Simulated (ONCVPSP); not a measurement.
**Which change was made? (Cf, ONCV)**

californium (Cf), optimised norm-conserving Vanderbilt (ONCV), made with ONCVPSP 4.0.1 (PBEsol, scalar-relativistic). Core [Xe] 4f14 5d10, reference 5f10 6s2 6p6 7s1 7p1. Waves: 6s+7s: rc 2.10 bohr, ncon 3, nbas 7, qcut 4.7 1/bohr, 2 projectors; 6p+7p: rc 2.15 bohr, ncon 4, nbas 7, qcut 5.4 1/bohr, 3 projectors, debl 1.8 Ha; d scattering state at 0.3 Ha: rc 2.10 bohr, ncon 5, nbas 9, qcut 4.7 1/bohr, 2 projectors, debl 2.3 Ha; 5f: rc 1.25 bohr, ncon 5, nbas 10, qcut 12 1/bohr, 1 projector. Local part: polynomial inside 1.15 bohr (lpopt 5, dvloc0 -1 Ha). Core correction: none.

In the d channel the program set the typed energies aside and used 0.050, 2.350 Ha.

Cutoffs, loose and tight: the cutoffs (Ha) at which the residual kinetic energy of the hardest occupied pseudo-wave falls to 1 and 0.1 mHa per electron. They do not see the model core or the augmentation charge, which bear on the density cutoff. Test errors are all-electron minus pseudo excitation energies from the reference, over the configurations 5f10 6s2 6p6 7s2 7p0; 5f10 6s2 6p6 7s1 7p0; 5f10 6s2 6p6 7s0 7p0; 5f10 6s2 6p6 7s0 7p2; variants that change the core or the reference have their own tests.

The base gives: outcome: generated, projector energies reset by the program; cutoff, loose: 64 Ha; cutoff, tight: 83 Ha; bound ghosts: s; GHOST(+) flags above zero: p, d; largest test error (meV): -9.8.

Question: After one change the result is: outcome: generated, projector energies reset by the program; cutoff, loose: 167 Ha; cutoff, tight: 262 Ha; bound ghosts: s; GHOST(+) flags above zero: p, d; largest test error (meV): -9.5. Which change was it?
A. s: qcut 3.9; p: qcut 4.5; d: qcut 3.9; f: qcut 10
B. s: qcut 3.3; p: qcut 3.8; d: qcut 3.3; f: qcut 8.5
C. s: qcut 6.4; p: qcut 7.4; d: qcut 6.4; f: qcut 16.4

Answer: A. The others give: s: qcut 3.3; p: qcut 3.8; d: qcut 3.3; f: qcut 8.5 → outcome: generated, projector energies reset by the program; cutoff, loose: 257 Ha; cutoff, tight: 283 Ha; bound ghosts: s; GHOST(+) flags above zero: p, d; largest test error (meV): -9.3 | s: qcut 6.4; p: qcut 7.4; d: qcut 6.4; f: qcut 16.4 → outcome: generated, projector energies reset by the program; cutoff, loose: 80 Ha; cutoff, tight: 92 Ha; bound ghosts: s; GHOST(+) flags above zero: p, d; largest test error (meV): -10.

Cost: 4 timed runs behind this took 6.8 s of wall time each, on one thread (processor not recorded).
